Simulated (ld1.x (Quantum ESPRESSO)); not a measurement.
Transferability test, TM potential for N (Z = 7)

```
Element                 : N (Z = 7)
Generator               : ld1.x (Quantum ESPRESSO) 7.5
Type                    : norm-conserving Troullier–Martins (Kleinman–Bylander form)
Functional              : PBE
Relativity              : non-relativistic
Frozen core             : [He]
Valence charge          : 5
Reference configuration : 2s2 2p2.5 (charge +0.5)
Partial waves           : 2s (bound): rc 1.05 bohr; 2p (bound): rc 2.30 bohr
Local potential         : all-electron potential smoothed inside 2.00 bohr (lloc = -1)
Core correction         : a·sin(br)/r model core, default radius (core density twice the valence density)
```

Energies are relative to the spin-unpolarised reference configuration 2s2 2p2.5; without spin polarisation the order of configurations can differ from experiment.

```
valence configuration  charge  ΔE all-electron (eV)  error AE − PS (meV)
              2s2 2p3       0                -5.096                  +11
              2s2 2p2      +1                 8.501                  +29
              2s2 2p1      +2                37.360                 +527
              2s2 2p0      +3                84.444                +2445
              2s1 2p0      +4               162.214                +4012
              2s1 2p3      +1                20.248                  -95
              2s1 2p4       0                 6.381                  +54
```

Levels in the configuration 2s1 2p4:

| level | all-electron (eV) | pseudo (eV) |
| --- | --- | --- |
| 2s | -19.002 | -19.073 |
| 2p | -7.511 | -7.611 |

Time and hardware: the run behind this took 0.53 s (wall time) on one thread (processor not recorded).
